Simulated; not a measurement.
Values are calculated unless marked as measured or tabulated.
The copper ion Cu3.5+, 25.5 electrons, occupied as [Ar] 3d(up 4, down 3.5) (fractional occupations, a model configuration).

Code: a radial shooting solver on a logarithmic mesh with Libxc functionals. Model: scalar-relativistic Kohn-Sham, r2SCAN, spin-polarised, spherical densities, finite nucleus; meta-GGA in the generalised Kohn-Sham scheme; Fermi nuclear charge, rms radius 3.8823 fm.

Energy parts (eV):
part                       energy
total                  -44941.964
kinetic                 45616.083
electron-nucleus      -106753.918
Hartree                 17993.558
exchange-correlation    -1797.687

Orbitals (lengths in bohr, moments of r in powers of bohr; <r^-3> diverges for s and p1/2):
\begin{tabular}{lrrrr}
orbital & occ. & eigenvalue (eV) & <r^-3> & <1/r> \\ \hline
1s down & 1 & -8937.326 & - & 29.15 \\
1s up & 1 & -8937.323 & - & 29.15 \\
2s up & 1 & -1132.751 & - & 6.344 \\
2s down & 1 & -1132.314 & - & 6.346 \\
2p up & 3 & -983.9290 & 706.1 & 6.210 \\
2p down & 3 & -983.5994 & 706.5 & 6.211 \\
3s up & 1 & -176.4400 & - & 2.023 \\
3s down & 1 & -175.6188 & - & 2.021 \\
3p up & 3 & -131.8392 & 92.89 & 1.878 \\
3p down & 3 & -131.0232 & 92.60 & 1.876 \\
3d up & 4 & -60.2122 & 9.466 & 1.565 \\
3d down & 3.5 & -59.4122 & 9.412 & 1.560 \\
\end{tabular}

The highest occupied level is 3d down at -59.412 eV. Spin moment in Bohr magnetons: 0.5. The density falls to 0.001 e/bohr^3 at r = 2.52 bohr.

Time and hardware: the calculation behind this took 0.41 s on one thread (processor not recorded).
